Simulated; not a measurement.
## Energy profile

The step: CH₅F₂NSi ([CH3][NH2][Si]([F])[F]) → CH₃F₂NSi ([CH3][N][Si]([F])[F]) + H₂; bonds formed: H2–H5; dative contacts that become bonds: Si1–N3; bonds broken: H2–N3, N3–H5 (atoms numbered as in the saddle structure below).

| atom | x (Å) | y (Å) | z (Å) |
| --- | --- | --- | --- |
| Si1 | -0.5075 | 1.5989 | 0.0857 |
| H2 | 1.0691 | -0.1308 | 0.8604 |
| N3 | 0.1551 | 0.0381 | 0.2953 |
| C4 | -0.5168 | -1.1961 | -0.1099 |
| H5 | 1.8648 | -0.4397 | 0.1199 |
| F6 | 0.4868 | 2.6000 | 0.8274 |
| F7 | -0.5267 | 2.0909 | -1.4328 |
| H8 | -0.9482 | -1.1012 | -1.1064 |
| H9 | -1.3017 | -1.4661 | 0.5981 |
| H10 | 0.2251 | -1.9942 | -0.1378 |

Electronic energies by CCSD(T) at an estimated basis limit (MP2 extrapolated from triple and quadruple zeta, plus CCSD(T) − MP2 in triple zeta), on PBE0-D4/def2-TZVP structures; CH5F2NSi, closed shell; no counterpoise correction. Computed with an electronic-structure code (basis: def2-TZVPP and def2-QZVPP); correlated methods freeze the cores. Extrapolation: Hartree–Fock as exp(−7.88 √X), correlation as X^−2.97.

(1) Give the profile in kcal/mol, counted from the start structure. (An estimate is asked for; the value comes from the calculation.)

The T1 diagnostic stays at or below 0.023. The restricted Hartree–Fock reference is unstable towards an unrestricted one at one or more of these structures. The program raised a doubt about the electronic state. A large double-excitation amplitude points to some diradical character; no triplet was computed.

Answers

(1) Computed:
```
                                                                                                                 point  kcal/mol
                                                                                                       start structure      0.00
                                                                                                                saddle     78.28
                                                                                                         end structure     38.13
separated: CH3F2NSi (linked as [CH3][N][Si]([F])[F]; Si1, N3, C4, F6, F7, H8, H9, H10; singlet) + H2 (H2, H5; singlet)     39.03
```

For scale, one of the runs: CCSD(T)/def2-TZVPP, 236 basis functions, launched by `dft run in.yaml --threads 4 --pin off --events-out ev --progress --plain --max-ram 9574MiB`. The run took 2.9 min on 4 CPU threads of an Intel Xeon Platinum 8259CL (shared host), with 4.6 GiB of host memory at its peak.
